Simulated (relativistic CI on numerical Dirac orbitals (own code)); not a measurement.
**Calculated levels, Ts²⁹⁺**

Calculated at this level of theory: Dirac-Coulomb-Breit CI, KLI orbitals optimised for each configuration, model QED (radiative potential, 1s self-energy scaled to tabulated hydrogen-like ionisation energies up to Z = 110 and extrapolated), unscaled Slater integrals (own radial code, finite nucleus).

Configurations in the expansion (outside the closed core [Kr] 4d10 4f14 5p6 5d10): 5s2 5f8 6s2, 5s2 5f10, 5s2 5f9 6s, 5s2 5f8 6s 6p, 5s2 5f6 6s2 6p2, 5s2 5f7 6s2 7s, 5s 5f9 6s2, 5f10 6s2. The list is cut by size and lacks configurations that can hold low levels.

The lowest level is 5s2 5f8 6s2 5G_6, with 32 % of that term; Hund's rules for 5s2 5f8 6s2 give 7F with J = 6, of which the calculation keeps J, while another term leads.

```tsv
No.	Configuration	Term	J	E (cm⁻¹)	%	Next component (%)	Lifetime (s)	jj configuration (%)
1	5s2 5f8 6s2	5G	6	0.0	32	23 3H		5f7/2^2 (87)
2	5s2 5f8 6s2	3F	4	6771.5	25	23 5D	6.12e+04	5f7/2^2 (91)
3	5s2 5f8 6s2	3P	2	27871.6	25	19 5D	7.75e+01	5f7/2^2 (85)
4	5s2 5f8 6s2	3P	0	55099.0	40	29 5D	1.06e+01	5f7/2^2 (64)
5	5s2 5f8 6s2	7F	5	61262.2	42	28 5G	1.21e-04	5f5/2^5 5f7/2^3 (87)
6	5s2 5f8 6s2	7F	6	66411.4	34	20 3K	9.19e-05	5f5/2^5 5f7/2^3 (81)
7	5s2 5f8 6s2	7F	3	68313.4	30	24 5D	9.72e-05	5f5/2^5 5f7/2^3 (89)
8	5s2 5f8 6s2	5D	1	80546.2	38	31 7F	1.23e-04	5f5/2^5 5f7/2^3 (84)
9	5s2 5f8 6s2	5D	4	81509.7	26	23 3H	9.76e-05	5f5/2^5 5f7/2^3 (87)
10	5s2 5f8 6s2	3M	10	88306.5	40	32 5L		5f5/2^5 5f7/2^3 (96)
11	5s2 5f8 6s2	3I	7	88693.9	27	22 3K	2.24e-04	5f5/2^5 5f7/2^3 (98)
12	5s2 5f8 6s2	3G	5	97306.4	19	16 3H	1.41e-04	5f5/2^5 5f7/2^3 (94)
13	5s2 5f8 6s2	3K	8	97424.7	33	20 5I	1.18e-01	5f5/2^5 5f7/2^3 (95)
14	5s2 5f8 6s2	3L	9	101979.6	28	25 5K	4.11e-02	5f5/2^5 5f7/2^3 (94)
15	5s2 5f8 6s2	3F	3	102899.6	19	19 3G	1.89e-04	5f5/2^5 5f7/2^3 (91)
16	5s2 5f8 6s2	3H	5	104219.2	24	23 3G	1.16e-04	5f5/2^5 5f7/2^3 (97)
17	5s2 5f8 6s2	3H	6	104912.3	29	19 3I	2.63e-03	5f5/2^5 5f7/2^3 (94)
18	5s2 5f8 6s2	3F	2	109052.9	38	26 5G	2.13e-04	5f5/2^5 5f7/2^3 (85)
19	5s2 5f8 6s2	3I	7	111954.8	30	21 3K	1.98e-03	5f5/2^5 5f7/2^3 (95)
20	5s2 5f8 6s2	5P	2	117965.5	21	20 3P	3.32e-04	5f5/2^5 5f7/2^3 (75)
21	5s2 5f8 6s2	5G	4	120344.5	21	19 3F	2.94e-04	5f5/2^5 5f7/2^3 (72)
22	5s2 5f8 6s2	5D	3	121083.6	28	17 3F	2.65e-04	5f5/2^5 5f7/2^3 (89)
23	5s2 5f8 6s2	5H	6	124797.1	23	22 3H	6.25e-04	5f5/2^5 5f7/2^3 (85)
24	5s2 5f8 6s2	3H	4	126367.9	34	21 1G	1.67e-03	5f5/2^5 5f7/2^3 (91)
25	5s2 5f8 6s2	3F	2	126793.8	24	15 3D	1.23e-04	5f5/2^5 5f7/2^3 (75)
26	5s2 5f8 6s2	3K	8	128969.2	34	19 3L	6.25e-03	5f5/2^5 5f7/2^3 (90)
27	5s2 5f8 6s2	3H	5	133885.9	24	20 3I	3.25e-04	5f5/2^5 5f7/2^3 (77)
28	5s2 5f8 6s2	7F	4	135322.7	40	19 5D	5.19e-05	5f5/2^4 5f7/2^4 (81)
29	5s2 5f8 6s2	3P	0	137222.3	42	32 5D	1.39e-04	5f5/2^5 5f7/2^3 (34)
30	5s2 5f8 6s2	5F	1	138329.9	27	27 3D	1.19e-04	5f5/2^5 5f7/2^3 (82)
31	5s2 5f9 6s	7H°	8	139086.2	42	37 5I°	5.38e-05	5f7/2^3 6s (87)
32	5s2 5f8 6s2	3I	7	143898.3	32	21 5I	1.79e-03	5f5/2^5 5f7/2^3 (91)
33	5s2 5f8 6s2	3P	2	145025.8	37	33 7F	4.56e-05	5f5/2^4 5f7/2^4 (74)
34	5s2 5f8 6s2	7F	6	145874.8	23	21 3H	4.58e-05	5f5/2^4 5f7/2^4 (82)
35	5s2 5f8 6s2	3F	3	149989.4	35	18 1F	2.95e-04	5f5/2^5 5f7/2^3 (88)
36	5s2 5f8 6s2	7F	5	150282.1	31	26 3G	5.83e-05	5f5/2^4 5f7/2^4 (67)
37	5s2 5f8 6s2	1S	0	151113.6	34	33 7F	5.54e-05	5f5/2^4 5f7/2^4 (69)
38	5s2 5f8 6s2	3I	6	156097.5	23	21 1I	3.11e-04	5f5/2^5 5f7/2^3 (63)
39	5s2 5f8 6s2	3D	1	157188.3	66	11 5D	3.76e-04	5f5/2^5 5f7/2^3 (87)
40	5s2 5f8 6s2	5H	7	158613.5	42	31 5L	8.31e-05	5f5/2^4 5f7/2^4 (97)
41	5s2 5f9 6s	5F°	5	160633.5	39	20 3G°	9.06e-07	5f7/2^3 6s (89)
42	5s2 5f8 6s2	3G	4	162876.2	27	22 3H	2.48e-04	5f5/2^5 5f7/2^3 (67)
43	5s2 5f8 6s2	5L	10	163792.1	41	29 3O	1.03e-04	5f5/2^4 5f7/2^4 (95)
44	5s2 5f9 6s	5G°	6	164132.5	41	22 7F°	3.51e-06	5f7/2^3 6s (84)
45	5s2 5f8 6s2	5D	3	164483.1	17	15 7F	4.89e-05	5f5/2^4 5f7/2^4 (79)
```

Energies count from the lowest computed level; ° marks odd parity; lifetimes are radiative, by E1, M1, E2, M2 decay to levels of this space only; some are left blank where a channel outside the calculation adds to the decay or the decay crosses a small, uncertain gap. Filled j subshells are mostly left out of the jj labels.

The mean weight of the leading LS term, summed over parents, in these 45 levels is 32 %, and that of the leading jj configuration (from the same eigenvectors) 84 %, so jj coupling describes them better and the LS labels are nominal.

At this charge transitions that keep the count of f electrons are usually good to a few per cent. Terms inside the open d or f shell come out 10 to 20 % too wide with unscaled integrals. Levels that differ in their count of f electrons can be misplaced by several ten thousand cm⁻¹, since the correlation energy of f electrons is missing or only estimated; rates across such gaps can be off by orders of magnitude.

LS names give the leading component of a level, which can be under half, so a name can repeat, a term be missing and a line seem to break the LS rules.

The calculation behind this took 44 s on one thread (processor not recorded).
